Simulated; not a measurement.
Program: an electronic-structure code.

Input file:

```yaml
crystal:
  periodic: [false, false, false]
  atoms:
    - { symbol: Ga, position_ang: [0.289982, -0.275048, 0.550223] }
    - { symbol: H, position_ang: [-0.291566, -0.665122, 1.970449] }
    - { symbol: C, position_ang: [2.143605, 0.081922, 0.002636] }
    - { symbol: H, position_ang: [2.770844, -0.820972, 0.149267] }
    - { symbol: H, position_ang: [2.176176, 0.372445, -1.065014] }
    - { symbol: H, position_ang: [2.584141, 0.895166, 0.614155] }
    - { symbol: O, position_ang: [-0.898876, -0.126845, -0.810348] }
    - { symbol: H, position_ang: [-1.814506, -0.308346, -0.530667] }
basis:
  gaussian: { orbitals: def2-SVP }
hamiltonian:
  xc: pbe
neb:
  order_check: false
  images: 7
  f_tol: 0.05
  max_iterations: 8
  initial_path: linear
  final_atoms:
    - { symbol: Ga, position_ang: [-2.80112035, 0.42035845, -0.38815883] }
    - { symbol: H, position_ang: [2.42610914, -0.09143114, 1.60544778] }
    - { symbol: C, position_ang: [2.32166866, 0.00817913, 0.50844154] }
    - { symbol: H, position_ang: [1.24871535, 0.00862295, 0.23528055] }
    - { symbol: H, position_ang: [2.78747127, 0.9575102, 0.18291424] }
    - { symbol: H, position_ang: [2.83885911, -0.83730459, 0.01578821] }
    - { symbol: O, position_ang: [-1.09519403, -0.23520698, -0.45853058] }
    - { symbol: H, position_ang: [-0.76670914, -1.07752803, -0.82048191] }
  optimiser: bfgs
```

Launched with:

```bash
$ dft run input.yaml --threads 2 --pin off --max-ram 3072MiB --backend cpu --events-out ev --progress --plain --runs-dir out
```

Q: What does the program answer?

A: The program refused the input.

```
Error: YAML parse error: error: line 31 column 14: unknown variant `bfgs`, expected one of quadratic_models, fire, lbfgs
  --> <input>:31:14
   |
29 |     - { symbol: O, position_ang: [-1.09519403, -0.23520698, -0.45853058] }
30 |     - { symbol: H, position_ang: [-0.76670914, -1.07752803, -0.82048191] }
31 |   optimiser: bfgs
   |              ^ unknown variant `bfgs`, expected one of quadratic_models, fire, lbfgs
```

Run time: the PBE/def2-SVP path search behind this (8 atoms in its input) lasted 0.03 s of wall time on 2 threads of Arm Neoverse V1. The host was shared, so the time is rough. The program was a development build.
